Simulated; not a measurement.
# Cost against result

Saddle point of C$_{3}$H$_{9}$B, closed shell (C₃H₉B ([CH3][BH][CH2][CH3]) → CH₃B ([BH][CH2]) + C₂H₆ (CC); bonds formed: C2–H5; bonds broken: B1–C2, C4–H5), PBE0-D4/def2-TZVP structure:

```xyz
13
angstrom
B -0.2615 1.0323 0.3349
C 0.5801 -0.4948 0.0958
C -0.2452 -1.7360 0.3728
C -0.0219 2.0565 -0.6468
H -0.2350 0.3174 -0.7089
H -1.0433 0.9540 1.2287
H 1.2114 -0.6109 -0.7927
H 1.2786 -0.2914 0.9131
H 0.3945 -2.6136 0.4872
H -0.8274 -1.6186 1.2881
H -0.9479 -1.9392 -0.4392
H 0.6699 1.9385 -1.4782
H -0.5521 3.0056 -0.6550
```

Barriers are electronic and count from the start structure reached by relaxing down the imaginary mode.

Computed with an electronic-structure code (basis: as named in each row); correlated methods freeze the cores. B3LYP uses VWN-RPA correlation. Extrapolation: Hartree–Fock as exp(−7.88 √X), correlation as X^−2.97.

Times are rough, for one single point on 4 threads of a shared host (Intel Xeon).

The estimate by CCSD(T) at an estimated basis limit (MP2 extrapolated from triple and quadruple zeta, plus CCSD(T) − MP2 in triple zeta) is 61.48 kcal/mol.

```tsv
method	basis	time (s)	barrier (kcal/mol)	method less estimate
HF	STO-3G	under 1	126.12	64.64
PBE-D4	STO-3G	under 1	80.66	19.18
SPW92	def2-SVP	1	51.06	-10.43
PBE-D4	def2-SVP	2	54.67	-6.81
PBE0-D4	def2-SVP	2	60.73	-0.75
B3LYP-D4	6-31G	2	67.89	6.41
SPW92	def2-TZVPP	3	50.13	-11.35
PBE-D4	def2-TZVPP	4	53.83	-7.65
BHLYP-D4	def2-TZVPP	4	68.33	6.85
BLYP-D4	def2-TZVPP	4	56.75	-4.73
PBE0-D4	def2-TZVPP	4	59.66	-1.83
B3LYP-D4	def2-TZVPP	4	61.26	-0.22
wB97M-V	def2-SVP	6	63.35	1.87
CAM-B3LYP-D4	def2-TZVPP	6	63.86	2.38
r2SCAN-D4	def2-TZVPP	6	58.22	-3.26
CCSD(T)	def2-SVP	7	63.59	2.10
r2SCAN0-D4	def2-TZVPP	7	62.14	0.66
PBE-QIDH	def2-TZVPP	10	62.99	1.50
RPA on PBE	def2-TZVPP	10	60.85	-0.64
B97M-V	def2-TZVPP	11	61.37	-0.11
B2PLYP	def2-TZVPP	11	61.99	0.50
wB97X-V	def2-TZVPP	12	64.75	3.27
wB97M-V	def2-TZVPP	12	62.41	0.92
MP2	def2-QZVPP	47	60.22	-1.26
CCSD(T)	def2-TZVPP	130	61.75	0.27
```

All methods are single points on the PBE0-D4 structures.

No T1 diagnostic of these runs exceeds 0.011.

Labels in which every atom is bracketed show which atoms are joined, not bond orders.
